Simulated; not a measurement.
Two members of one family (Series BX3), computed with an electronic-structure code in the gas phase. Binding counts from free atoms in the multiplicity of their measured ground term, without zero-point energy. The structures are stationary points that may keep the symmetry of their start.

First: B(CH2SiH3)3 (singlet, charge 0, PBE-D4/def2-SVP geometry).

```
atom    x (Å)    y (Å)    z (Å)
  B1   0.1802   0.2511   0.1074
  C2   1.0360  -0.8330   0.8641
 Si3   0.4340  -2.5938   0.4686
  H4   2.0897  -0.8307   0.5054
  H5   1.0410  -0.7157   1.9681
  H6  -1.0272  -2.7664   0.7826
  H7   0.6357  -2.8932  -0.9930
  H8   1.2086  -3.6073   1.2709
  C9   0.3618   0.4457  -1.4430
Si10   1.6860   1.7807  -1.7276
 H11   0.7233  -0.4601  -1.9758
 H12  -0.5556   0.8209  -1.9461
 H13   1.2761   3.0809  -1.0891
 H14   3.0012   1.3565  -1.1286
 H15   1.8931   2.0212  -3.2001
 C16  -0.8559   1.1498   0.8766
Si17  -2.5266   0.2573   1.0628
 H18  -0.5376   1.3973   1.9120
 H19  -1.0831   2.0946   0.3371
 H20  -2.9819  -0.3082  -0.2570
 H21  -2.4232  -0.8688   2.0547
 H22  -3.5760   1.2212   1.5501
```

```
              level  HOMO (eV)  LUMO (eV)  gap (eV)  binding per atom (eV)
    PBE-D4/def2-SVP      -7.07      -1.69      5.38                   3.65
r2SCAN-D4/def2-TZVP      -7.39      -1.49      5.90                   3.63
     B3LYP-D4/6-31G      -7.99      -0.60      7.39                   3.48
   PBE0-D4/def2-SVP      -8.37      -0.82      7.55                   3.64
  PBE0-D4/def2-TZVP      -8.37      -0.89      7.48                   3.62
```

Second: B(OEt)3 (singlet, charge 0, PBE-D4/def2-SVP geometry).

Cartesian coordinates in Å:
```
B 0.591 -0.220 -0.416
O -0.054 0.667 0.429
C -1.322 1.271 0.229
C -1.374 2.108 -1.042
H -2.134 0.508 0.228
H -1.504 1.915 1.116
H -2.359 2.609 -1.143
H -0.588 2.890 -1.027
H -1.213 1.482 -1.944
O 0.024 -1.033 -1.372
C -1.312 -1.503 -1.399
C -1.672 -2.320 -0.163
H -2.035 -0.664 -1.535
H -1.403 -2.137 -2.308
H -2.705 -2.718 -0.244
H -0.977 -3.176 -0.047
H -1.612 -1.707 0.759
O 1.957 -0.321 -0.315
C 2.701 0.537 0.544
C 2.740 0.014 1.974
H 3.728 0.590 0.122
H 2.273 1.565 0.528
H 3.389 0.654 2.606
H 1.722 0.010 2.416
H 3.140 -1.022 2.003
```

Estimate the same table for the second.


```json
{"level": "PBE-D4/def2-SVP", "HOMO (eV)": "-6.15", "LUMO (eV)": "0.65", "gap (eV)": "6.80", "binding per atom (eV)": "4.41"}
{"level": "r2SCAN-D4/def2-TZVP", "HOMO (eV)": "-6.63", "LUMO (eV)": "0.78", "gap (eV)": "7.41", "binding per atom (eV)": "4.28"}
{"level": "B3LYP-D4/6-31G", "HOMO (eV)": "-7.27", "LUMO (eV)": "1.87", "gap (eV)": "9.14", "binding per atom (eV)": "4.16"}
{"level": "PBE0-D4/def2-SVP", "HOMO (eV)": "-7.74", "LUMO (eV)": "1.51", "gap (eV)": "9.25", "binding per atom (eV)": "4.34"}
{"level": "PBE0-D4/def2-TZVP", "HOMO (eV)": "-7.84", "LUMO (eV)": "0.95", "gap (eV)": "8.79", "binding per atom (eV)": "4.28"}
```

Wall time of the runs with 22 to 25 atoms in the input: B3LYP-D4/6-31G single point (2 runs), 4.5 to 6 s each; PBE-D4/def2-SVP single point (2 runs), 3.5 to 8 s each; PBE0-D4/def2-SVP single point (2 runs), 5.5 to 6.5 s each; r2SCAN-D4/def2-TZVP single point (4 runs), 6.5 to 14 s each; PBE0-D4/def2-TZVP single point (6 runs), 6 to 19 s each; PBE-D4/def2-SVP relaxation (2 runs), 14 to 21 s each. They ran on one NVIDIA H100 GPU, with 2 threads of AMD EPYC 7R13. Launch command: `dft run in.yaml --threads 2 --pin off --events-out ev --progress --plain --max-ram 32768MiB --backend cuda --devices 0, --max-vram 18GiB`. The times give a sense of scale, and aren't a controlled comparison. The hosts and some GPUs were shared, so the times are rough. The program was a development build.
